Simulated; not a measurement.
Pulling on the Sn1–H2 bond in CH4OSn (SMILES C[O][SnH]) (multiplicity 1 held, fragments rigid). Energies count from the point at 1.803 Å.
Geometry at that point (charge 0, multiplicity 1):
```xyz
7

Sn    -0.25585    -0.35398     0.47968
H     -1.29538    -0.77679    -0.93204
O      0.88269     0.89220    -0.56591
C      0.78582     1.22657    -1.93455
H      0.62947     2.30497    -2.04038
H      1.72035     0.96984    -2.44378
H     -0.03834     0.70385    -2.43319
```

Restricted levels (R-, RO-) in cc, def2 and unpolarised 6-31G sets keep to the state of the molecule at rest. U- levels take the lowest unrestricted solution at each point, which mixes spins at long bonds. Active spaces are followed from a long bond inwards. Curves can end on different states.

Frozen-core correlation. Filled d and f shells under p-block atoms count as core.

The values were computed with an electronic-structure code (Gaussian orbitals). Each number belongs to the level named beside it. In def2 rows elements past Kr take small-core potentials, without spin–orbit coupling.

```tsv
level	energy at R = 5.771 Å (kJ/mol)
R-HF/def2-TZVPP	544.3
U-HF/def2-TZVPP	193.4
R-PBE/def2-TZVPP	353.9
U-r2SCAN/def2-TZVPP	272.8
R-MP2/def2-TZVPP	___
R-CCSD/def2-TZVPP	312.8
U-CCSD/def2-TZVPP	275.7
SC-NEVPT2 on CASSCF(2,2)/def2-TZVPP	___
FIC-MRCISD+Q on CASSCF(2,2)/def2-TZVPP	277.1
```

At this distance R-CCSD ends too high (312.8 kJ/mol, against 277.1 from FIC-MRCISD+Q): this is a failure of coupled cluster on a closed-shell reference for a broken bond, not the bond's true energy.

Complete the blanks.


- R-MP2/def2-TZVPP, energy at R = 5.771 Å (kJ/mol): 398.9
- SC-NEVPT2 on CASSCF(2,2)/def2-TZVPP, energy at R = 5.771 Å (kJ/mol): 259.9

Doubts at one or more of the structures used: a restricted determinant that unrestricted orbitals would lower (R-HF/def2-TZVPP, R-PBE/def2-TZVPP, R-MP2/def2-TZVPP, R-CCSD/def2-TZVPP); a spin-contaminated determinant (U-HF/def2-TZVPP, U-r2SCAN/def2-TZVPP, U-CCSD/def2-TZVPP); other coupled-cluster roots lie near (R-CCSD/def2-TZVPP); T1 above 0.05 (R-CCSD/def2-TZVPP).

The program is an electronic-structure code.
